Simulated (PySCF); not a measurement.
Computed XPS line lists of a few unrelated compounds.

Computed with delta-SCF UKS SCAN, pcX-2 on the ionised atom, pcseg-1 elsewhere, spin-free X2C (PySCF). Geometries: GFN2-xTB; isolated species, one conformer each.

Line lists (1s up to Mg, 2p3/2 beyond; areas count atoms within a level, one atom standing for each set equivalent by bonding):
1. C 1s: 290.93 (area 1), 291.46 (area 1), 294.68 (area 1) eV; O 1s: 538.22 eV; Si 2p3/2: 107.29 eV; Cl 2p3/2: 206.00 eV
2. C 1s: 292.03 (area 1), 292.14 (area 1), 299.38 (area 1) eV; F 1s: 694.22 eV
3. N 1s: 413.04 eV; O 1s: 543.35 eV; F 1s: 692.24 eV

Structures:
A. `FN=O` (FNO)
B. `O=C(Cl)/C=C/[SiH3]` (C3H5ClOSi)
C. `C#CC(F)(F)F` (C3HF3)

Q: Which list belongs to which compound?

A: 
- 1 = B: no other candidate has this set of levels. C 1s: 290.93 alkene CH carbon, 291.46 alkene CH carbon, 294.68 acyl halide carbon; O 1s: 538.22 carbonyl oxygen; Si 2p3/2: 107.29 SiH3 silicon; Cl 2p3/2: 206.00 chlorine bonded to C.
- 2 = C: no other candidate has this set of levels. C 1s: 292.03 terminal alkyne carbon, 292.14 alkyne carbon, 299.38 CF3 carbon; F 1s: 694.22 fluorine of a CF3 group (×3).
- 3 = A: no other candidate has this set of levels. N 1s: 413.04 nitrogen bonded to F and O; O 1s: 543.35 oxygen bonded to N; F 1s: 692.24 fluorine bonded to N.

For 2p shells one spin-free hole was relaxed; a mean-field spin–orbit operator and the ground-state splitting of the three 2p orbitals were then diagonalised within the shell. The shell's mean is (2 × 2p3/2 + 2p1/2)/3, and the degeneracies 2j + 1 give areas of 2:1. 2 of these hole states are spin-contaminated (⟨S²⟩ up to 0.86, against 0.75; counted from 0.85) and less certain.

Time and hardware: 3 timed runs behind this (inputs of 3 to 11 atoms) needed 7.2 s to 2.8 min of wall time each, on one thread (processor not recorded).
